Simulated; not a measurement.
A set of 12 reactions (group exchange), with CCSD(T)/CBS values in kJ/mol:

| reaction | ΔE |
| --- | --- |
| `O[SiH2]C=S` + `[SiH3][SnH3]` → `O[SiH2][SnH2][SiH3]` + `C=S` | -11.2 |
| `CN[SiH](F)OC` + `CC(=O)O[SiH2]Cl` → `CO[SiH](F)O[SiH2]Cl` + `CNC(C)=O` | -92.6 |
| `NB([SiH3])CF` + `C[O][ZnH]` → `NB([SiH3])[O][ZnH]` + `CCF` | -170.1 |
| `[F][SnH2][SH]` + `C[SiH3]` → `C[SiH2][SnH2][SH]` + H–F | 25.4 |
| `C=C[Si@@H](O)[Si@@H](O)F` + `[OH][GeH3]` → `C=C[SiH](O)[GeH2][OH]` + `O[SiH2]F` | -33.5 |
| `COB(C)F` + `F[SiH3]` → `COB(F)[SiH2]F` + CH₄ | 27.6 |
| `C[CH2][Mg][O]C` + `NB(F)[SiH3]` → `C[SiH2]B(N)F` + `C[O][Mg][CH3]` | -62.4 |
| `C[N](C)[Hf]([F])([F])[F]` + `C#C` → `C#[C][Hf]([F])([F])[F]` + `CNC` | 38.5 |
| `BCBCC#C` + `BBC` → `C#CBBC` + `BCBC` | -80.2 |
| `[AlH2][NH][SiH2]Cl` + `N=C[SeH]` → `N=C([SeH])[SiH2]Cl` + `[NH2][AlH2]` | 66.3 |
| `[AlH2][B]([SiH3])[SiH3]` + `CC1=CC1` → `CC1=[C]([AlH2])C1` + `[SiH3]B[SiH3]` | -43.1 |
| `OC#C[SiH3]` + `[SiH3]Br` → `[SiH3][SiH2]Br` + `C#CO` | 41.7 |

Isolated molecules relaxed with PBE0-D4/def2-TZVP; ΔE leaves out vibrations. CCSD(T)/CBS is the MP2 limit (def2-TZVPP, def2-QZVPP) plus CCSD(T) − MP2 in def2-TZVPP, frozen cores. This one scheme is used for every species. DFT in def2-TZVPP. B3LYP here is the variant with VWN-RPA as its local correlation; programs differ in this. Elements past krypton have def2 core potentials. For Br, Ge, Hf, Mg, Se, Sn outer-core shells are correlated without core-valence functions, which leaves a few kJ/mol of doubt a bond. Scalar relativity is left out up to krypton. One conformer a species, not always the lowest. Close contacts that the SMILES don't draw, and that count in the energies: Zn···N 2.18 Å in `NB([SiH3])[O][ZnH]`.

Problem. Give the mean, mean absolute and largest difference (level minus CCSD(T)/CBS, kJ/mol) for: PBE-D4, r2SCAN-D4, PBE0-D4, B3LYP-D4, ωB97X-V, ωB97M-V, PBE, PBE0, B3LYP, MP2/def2-TZVPP, HF/def2-QZVPP, MP2/def2-QZVPP, SCS-MP2/def2-QZVPP, MP2/CBS(def2). (Best estimate.)

Solution. The calculation gave: 
```
             level  mean  mean absolute  largest
            PBE-D4   3.0            9.9     35.4
         r2SCAN-D4   2.9            5.3     20.8
           PBE0-D4   1.8            6.6     25.2
          B3LYP-D4   0.9            4.6     16.2
           ωB97X-V   3.1            4.3     14.1
           ωB97M-V   2.6            3.8      9.5
               PBE   3.5            9.5     28.7
              PBE0   2.4            5.5     19.8
             B3LYP   1.8            7.9     21.2
    MP2/def2-TZVPP   1.0            4.5      9.9
     HF/def2-QZVPP  -1.0           18.8    -75.7
    MP2/def2-QZVPP   0.6            4.2      9.3
SCS-MP2/def2-QZVPP   1.1            4.6     10.8
     MP2/CBS(def2)   0.1            4.0      8.7
```

The largest T1 diagnostic in the set is 0.017, for `C[O][ZnH]` (customary mark 0.02).

CCSD(T)/CBS is a level of theory with its own doubt, and the functionals carry their triple-zeta basis error, so these figures describe this set and don't rank the functionals.

Wall-clock times of runs on species here (2 to 14 atoms): PBE-D4/def2-TZVPP single point (48 runs), 0.2 to 8 s each on 2 to 4 threads, plus one NVIDIA H100 GPU for 5 of the runs; B3LYP-D4/def2-TZVPP single point (48 runs), 0.25 to 13 s each on 2 to 4 threads, plus one NVIDIA H100 GPU for 5 of the runs; B97M-V/def2-TZVPP single point (36 runs), 0.45 to 19 s each on 2 to 4 threads, plus one NVIDIA H100 GPU for one of the runs; CCSD(T)/def2-QZVPP single point (10 runs), 0.75 to 89 s each on 2 to 4 threads, plus one NVIDIA H100 GPU for one of the runs; PBE0-D4/def2-TZVP relaxation (48 runs), 0.76 s to 2.6 min each on 2 to 4 threads, plus one NVIDIA H100 GPU for 5 of the runs; PBE0-D4/def2-TZVP vibrational analysis (36 runs), 1.2 s to 7.4 min each on 2 to 4 threads, plus one NVIDIA H100 GPU for one of the runs. They ran on various AMD EPYC, Arm Neoverse and Intel Xeon processors (where recorded). Some hosts and some GPUs were shared, and the program was a development build.
